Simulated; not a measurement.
`CB(Cl)CF` + H₂Se → `CB(Cl)[SeH]` + `CF` at 500 K and 1 bar (ligand exchange at a B–C bond).

Program: an electronic-structure code. Geometries: PBE0-D4/def2-TZVP. ΔE: electronic, gas phase. CCSD(T)/CBS is the MP2 limit (def2-TZVPP, def2-QZVPP) plus CCSD(T) − MP2 in def2-TZVPP, frozen cores. This one scheme is used for every species. For Se outer-core shells are correlated without core-valence functions, which leaves a few kJ/mol of doubt a bond. Scalar relativity is left out up to krypton. One conformer a species, not always the lowest.

| species | CCSD(T)/CBS energy (Eh) | H − E (kJ/mol) | S (J/(mol·K)) |
| --- | --- | --- | --- |
| `CB(Cl)CF` | -663.52447 | 230.5 | 407.8 |
| H₂Se | -2401.89790 | 53.1 | 237.8 |
| `CB(Cl)[SeH]` | -2925.81492 | 171.0 | 386.2 |
| `CF` | -139.63461 | 122.2 | 244.8 |

H − E and S are ideal-gas, rigid-rotor, harmonic terms from PBE0-D4/def2-TZVP, for one conformer and one mirror image of each species. 1 Eh = 2625.50 kJ/mol, R = 8.31446 J/(mol·K).

**Question.** By hand: ΔE, ΔH, ΔS and ΔG.

**Answer.** ΔE = (-2925.81492) + (-139.63461) − (-663.52447) − (-2401.89790) = -0.02716 Eh = -71.3 kJ/mol. Δ(H − E) = 171.0 + 122.2 − 230.5 − 53.1 = 9.6, so ΔH = -61.7 kJ/mol. ΔS = 386.2 + 244.8 − 407.8 − 237.8 = -14.6 J/(mol·K). ΔG = -61.7 − 500 × (-14.6)/1000 = -54.4 kJ/mol.

**Question.** By hand: the equilibrium constant, and the temperature at which ΔG would vanish if ΔH and ΔS stayed fixed.

**Answer.** log₁₀ K = −ΔG/(RT ln 10) = 5.7. ΔG = 0 at ΔH/ΔS = 4226 K, far beyond where these terms or the molecules hold.

The number of gas molecules stays the same, so ΔS is small and ΔH decides. A doubt of 5 kJ/mol in ΔE shifts log₁₀ K by 0.5 here. Other conformers and mirror images would add mixing entropy, several J/(mol·K) or more a flexible species. Modes under 60 cm⁻¹, often nearly free rotors, make the harmonic entropy too high. These are equilibria of isolated gas molecules and say nothing of rates. Largest T1 diagnostic: 0.011 (customary marks: 0.02 for closed shells, 0.045 for open ones).

Wall-clock times of runs on species here (3 to 10 atoms): PBE0-D4/def2-TZVPP single point (4 runs), 0.55 to 2.5 s each on 2 to 4 threads; PBE0-D4/def2-TZVP relaxation (4 runs), 3.7 to 60 s each on 2 to 4 threads; CCSD(T)/def2-QZVPP single point (2 runs), 7.5 to 16 s each on 2 threads; MP2/def2-QZVPP single point (2 runs), 15 to 16 s each on 4 threads; CCSD(T)/def2-TZVPP single point (4 runs), 1.4 to 86 s each on 2 to 4 threads; PBE0-D4/def2-TZVP vibrational analysis (4 runs), 4.5 s to 1.8 min each on 2 to 4 threads. They ran on various AMD EPYC, Arm Neoverse and Intel Xeon processors (where recorded). Some hosts were shared, and the program was a development build.
